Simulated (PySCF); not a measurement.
Gas-phase reaction: Sn(OH)2 + 4 Cl ⇌ SnH2Cl2 + 2 ClO

Energies from PySCF (xtb for GFN2), thermal terms from the rigid-rotor harmonic-oscillator model, ideal gas at 1 bar. † marks an energy on the PBE0/def2-TZVP geometry and frequencies; other levels use their own. Open shells (unrestricted): Cl (multiplicity 2), ClO (multiplicity 2); the rest are closed-shell singlets. GFN2 has no spin-polarisation term. Spin-orbit splitting is ignored; it lowers the true energy and changes the entropy of Cl, ClO. Sn: scalar-relativistic def2 core potential, no spin-orbit coupling. Sn(OH)2, SnH2Cl2: computed as isolated molecules; such fragments, hydroxides, amides, oligomers or adducts are transient or little studied in the gas.

| level | ΔH°(298 K), kJ |
|---|---|
| BLYP/def2-TZVP† | -92 |
| GFN2-xTB | 41 |
| M06-2X/def2-TZVP† | -85 |
| PBE/def2-SVP | (withheld) |
| PBE/def2-TZVP† | (withheld) |
| PBE0/def2-SVP† | (withheld) |
| PBE0/def2-TZVP | -130 |
| LDA/def2-TZVP† | -276 |
| ωB97M-V/def2-TZVP† | (withheld) |
| ωB97X-V/def2-TZVP† | -123 |

### Question
What belongs in the gaps?

### Answer

- PBE/def2-SVP, ΔH°(298 K), kJ: -143
- PBE/def2-TZVP†, ΔH°(298 K), kJ: -169
- PBE0/def2-SVP†, ΔH°(298 K), kJ: -91
- ωB97M-V/def2-TZVP†, ΔH°(298 K), kJ: -114
